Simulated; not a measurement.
Program: an electronic-structure code.

The input (input.yaml):

```yaml
crystal:
  lattice:
    - [8.311659, 0.0, 0.0]
    - [0.0, 8.311659, 0.0]
    - [0.0, 0.0, 8.311659]
  atoms:
    - { symbol: C, position: [1.0494474, 0.17661605, 0.42576657] }
    - { symbol: C, position: [0.98059201, 0.20623072, 0.59699541] }
    - { symbol: "N", position: [0.90064693, 0.25057089, 0.70267437] }
    - { symbol: H, position: [1.04087649, 0.28238647, 0.34923265] }
    - { symbol: H, position: [1.17598945, 0.13697226, 0.43513681] }
    - { symbol: H, position: [0.98465594, 0.07646444, 0.36589608] }
    - { symbol: C, position: [0.45620387, 0.78661629, 0.24810675] }
    - { symbol: C, position: [0.44440565, 0.64681319, 0.34709556] }
    - { symbol: "N", position: [0.41241027, 0.54137237, 0.43096072] }
    - { symbol: H, position: [0.44908157, 0.89035407, 0.32750474] }
    - { symbol: H, position: [0.56520264, 0.79696531, 0.1748975] }
    - { symbol: H, position: [0.34747274, 0.78338544, 0.17343516] }
    - { symbol: C, position: [0.15017834, 0.75807624, 0.64306473] }
    - { symbol: C, position: [0.20320392, 0.72074881, 0.80190849] }
    - { symbol: "N", position: [0.27091825, 0.69805645, 0.92005251] }
    - { symbol: H, position: [0.24916911, 0.77843489, 0.56013956] }
    - { symbol: H, position: [0.07268928, 0.67427425, 0.5804914] }
    - { symbol: H, position: [0.08372306, 0.86999533, 0.64953718] }
    - { symbol: C, position: [0.47055096, 0.32259808, 0.74470154] }
    - { symbol: C, position: [0.45915737, 0.18509603, 0.65227957] }
    - { symbol: "N", position: [0.42747185, 0.06928965, 0.57380453] }
    - { symbol: H, position: [0.3914145, 0.33550252, 0.84675093] }
    - { symbol: H, position: [0.59180047, 0.33152251, 0.80073051] }
    - { symbol: H, position: [0.47083435, 0.4196426, 0.66735869] }
    - { symbol: C, position: [0.77094685, 0.48213837, 0.12470235] }
    - { symbol: C, position: [0.83946439, 0.61512976, 0.23239002] }
    - { symbol: "N", position: [0.87147515, 0.74194665, 0.29185552] }
    - { symbol: H, position: [0.70788759, 0.5382809, 0.02159404] }
    - { symbol: H, position: [0.86561479, 0.40835093, 0.07059057] }
    - { symbol: H, position: [0.69621338, 0.40194604, 0.20070508] }
    - { symbol: C, position: [0.83953615, 0.96338646, 0.93009563] }
    - { symbol: C, position: [0.74478997, 0.82184726, 0.87064131] }
    - { symbol: "N", position: [0.68646737, 0.70008665, 0.81993061] }
    - { symbol: H, position: [0.91196094, 1.01710979, 0.83122787] }
    - { symbol: H, position: [0.76096489, 1.06723005, 0.97231763] }
    - { symbol: H, position: [0.91386976, 0.9366157, 1.0331257] }
basis:
  ecutwfc: 420.0
kpoints:
  mp_grid: { grid: [1, 1, 1] }
hamiltonian:
  xc: pbe
  dispersion: d3bj
scf:
  occupations: { method: fermi_dirac, width: 0.05 }
  lower_state_search: "off"
  max_iter: 83
md:
  timestep: 0.75
  n_steps: 25
  ensemble: nve
  temperature: 500.0
  initial_velocities: maxwell_boltzmann
  seed: 326463
  dt: 0.5
```

Launched with:

```bash
$ dft run input.yaml --threads 1 --pin off --max-ram 3072MiB --backend cpu --events-out ev --progress --plain --runs-dir out
```

Task: What happens when this is run?

Result: The program refused the input.

```
Error: YAML parse error: error: line 61 column 3: unknown field `dt`, expected one of timestep, n_steps, ensemble, temperature, temperature_schedule, friction, pressure, stress_2d, fix_cell, beads, quantum_up_to, nose_hoover, initial_velocities, initial_site_velocities, seed, constraints, density_extrapolation, masses
  --> <input>:61:3
   |
59 |   initial_velocities: maxwell_boltzmann
60 |   seed: 326463
61 |   dt: 0.5
   |   ^ unknown field `dt`, expected one of timestep, n_steps, ensemble, temperature, temperature_schedule, friction, pressure, stress_2d, fix_cell, beads, quantum_up_to, nose_hoover, initial_velocities, initial_site_velocities, seed, constraints, density_extrapolation, masses
62 | checkpoint: { write: ck, compress: false, write_wavefunctions: fals…
```

The PBE-D3(BJ) dynamics run behind this (36 atoms in its input) lasted 0.01 s of wall time on one thread of Intel Xeon Platinum 8488C (Sapphire Rapids). The host was shared, so the time is rough. The program was a development build.
